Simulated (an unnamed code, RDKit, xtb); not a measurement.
System: C₃H₆O (charge 0, singlet). SMILES: C=CCO

Atoms: C1, C2, C3, O4, H5, H6, H7, H8, H9, H10. Bonds: C1-C2, C1-H5, C1-H6, C2-C3, C2-H7, C3-O4, C3-H8, C3-H9, O4-H10.

Optimised bond lengths (Å) and angles (degrees) at several levels: MMFF94 with RDKit; UFF with RDKit; GFN1-xTB with xtb; GFN2-xTB with xtb; B3LYP-D3(BJ)/def2-TZVP with the unnamed code.

| coordinate | MMFF94 | UFF | GFN1-xTB | GFN2-xTB | B3LYP-D3(BJ)/def2-TZVP |
|---|---|---|---|---|---|
| C1-C2 | 1.339 | 1.336 | 1.323 | 1.319 | 1.327 |
| C1-H5 | 1.086 | 1.086 | 1.083 | 1.078 | 1.085 |
| C1-H6 | 1.086 | 1.085 | 1.082 | 1.076 | 1.082 |
| C2-C3 | 1.493 | 1.502 | 1.508 | 1.501 | 1.496 |
| C2-H7 | 1.088 | 1.086 | 1.086 | 1.082 | 1.086 |
| C3-O4 | 1.418 | 1.402 | 1.412 | 1.412 | 1.428 |
| C3-H8 | 1.095 | 1.114 | 1.103 | 1.100 | 1.097 |
| C3-H9 | 1.094 | 1.110 | 1.099 | 1.095 | 1.092 |
| C2-C1-H5 | 121.9 | 121.0 | 122.2 | 121.7 | 121.3 |
| C2-C1-H6 | 120.7 | 120.0 | 122.1 | 122.0 | 121.9 |
| H5-C1-H6 | 117.5 | 119.0 | 115.7 | 116.3 | 116.8 |
| C1-C2-C3 | 124.7 | 121.6 | 124.1 | 124.3 | 124.2 |
| C1-C2-H7 | 119.2 | 119.2 | 121.3 | 121.1 | 120.3 |
